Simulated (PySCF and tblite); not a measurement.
The numbers below are computed, except where a source is named.
System: [Pd(C3H6)Cl3]- (charge -1), with the starting minimum (Å):

```
 1 Pd   -1.373   -0.281   -0.444
 2 C     0.643   -0.210   -1.167
 3 C     0.677   -0.415    0.193
 4 C     0.965    0.669    1.195
 5 H     0.845    0.777   -1.575
 6 H     0.768   -1.052   -1.845
 7 H     0.814   -1.432    0.566
 8 H     0.263    0.604    2.033
 9 H     1.975    0.546    1.594
10 H     0.872    1.653    0.737
11 Cl   -1.450    2.019   -0.590
12 Cl   -3.598   -0.287   -0.297
13 Cl   -1.407   -2.589   -0.417
```

The path came from a restrained scan, a climbing-image band and a saddle search at GFN2-xTB; energies are B3LYP/pcSseg-1 (def2-TZVP on Pd) + D3(BJ)//GFN2-xTB, thermal terms GFN2-xTB. Rates follow Eyring's equation with the number of equivalent paths and no tunnelling. Programs: tblite and PySCF.

Atoms heavier than Kr carry effective core potentials. The ion is treated without a counter-ion. Spin–orbit effects of heavy atoms on shieldings are missing.

Task: Estimate the barrier and the room-temperature rate of the rotation of the η² ligand (C2, C3) about its axis to Pd1.

Result: The electronic barrier is 14.3 kcal/mol and ΔG‡(298 K) 14.6 kcal/mol, over a C1 saddle with an imaginary mode of 64i cm⁻¹ (GFN2-xTB). With 2 equivalent paths, k is 247 s⁻¹, a mean lifetime of the start of 4 ms against this motion.
